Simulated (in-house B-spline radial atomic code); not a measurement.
Response and correlation of Cn CI (Cn100+)

Closed shell [Ne] 3s2. Computed with a B-spline radial code for spherical atoms: Dirac-Hartree-Fock, relativistic RPA (time-dependent Dirac-Hartree-Fock) for the response and second-order many-body perturbation theory for correlation, no-pair Dirac-Coulomb Hamiltonian, finite nucleus.

The configuration is carried over from the isoelectronic series.

Command:
```bash
python run_mb.py task.json out
```
Settings (nuclear radius in fm, box in bohr, cutoff in hartree):
```
basis_form          2
Z                   112
core_configuration  [Ne] 3s2
rms_radius          6.07159
mass_number         285
speed_of_light      137.036
box_radius          1.121
lmax                7
intervals           53
virtual_cutoff      313600.0
```

Cost of the run: 1.2 s on 1 thread of AMD EPYC 7R43 64-Core Processor (shared host).

```tsv
multipole (bohr³, bohr⁵, bohr⁷)	uncoupled	coupled RPA
dipole	0.00029147	0.00038228
quadrupole	7.8283e-07	8.0832e-07
octupole	6.6052e-09	?
```

What is the coupled octupole polarisability?

6.6899e-09 atomic units, +1 % against the uncoupled value.

Which subshells carry the dipole polarisability?

3s1/2 99.1 %, 2p3/2 0.8 %, 2p1/2 0.1 %.

What does the dipole shielding factor come to?

The dipole shielding factor is 0.099, against the exact N/Z = 12/112 = 0.107 of the non-relativistic theorem.

Dipole polarisability at imaginary frequency:

| u (Eh) | α(iu) (bohr³) |
| --- | --- |
| 0 | 0.0003823 |
| 20.3 | 0.0001471 |
| 50.8 | 8.679e-05 |
| 102 | 5.779e-05 |
| 152 | 4.079e-05 |
| 203 | 3e-05 |
| 305 | 1.873e-05 |
| 406 | 1.34e-05 |
| 508 | 1.034e-05 |
| 711 | 6.985e-06 |
| 1020 | 4.468e-06 |
| 1520 | 2.573e-06 |
| 2030 | 1.651e-06 |
| 3050 | 8.378e-07 |
| 5080 | 3.359e-07 |
| 10200 | 9.041e-08 |

What dispersion coefficients follow for two such ions (the dispersion part alone)?

C6 = (3/π)∫α(iu)²du = 2.261e-06 hartree·bohr⁶ and C8 = 6.129e-08 hartree·bohr⁸.

Lowest J = 1 odd-parity excitations:

```csv
energy (eV),oscillator strength,leading channel,weight
289.42,0.0336,3s1/2 → p1/2,1.0
3413.9,1.19,3s1/2 → p3/2,1.0
9612.8,0.277,3s1/2 → p1/2,1.0
10864,0.0581,3s1/2 → p3/2,1.0
13656,0.0693,3s1/2 → p1/2,1.0
14277,0.0286,3s1/2 → p3/2,1.0
15761,0.0291,3s1/2 → p1/2,1.0
16112,0.0153,3s1/2 → p3/2,1.0
```

Second-order correlation energy by the highest angular momentum of the excited pair (hartree): s -0.05506, p -0.3551, d -0.2624, f -0.06004, g -0.02088, h -0.007814, i -0.00358, k -0.001847.

What is the second-order correlation energy at the partial-wave limit?

The listed waves sum to -0.76678 hartree; extrapolating the increments as (l + 1/2)⁻⁴ gives -0.77056 hartree, -1.75 eV per electron.
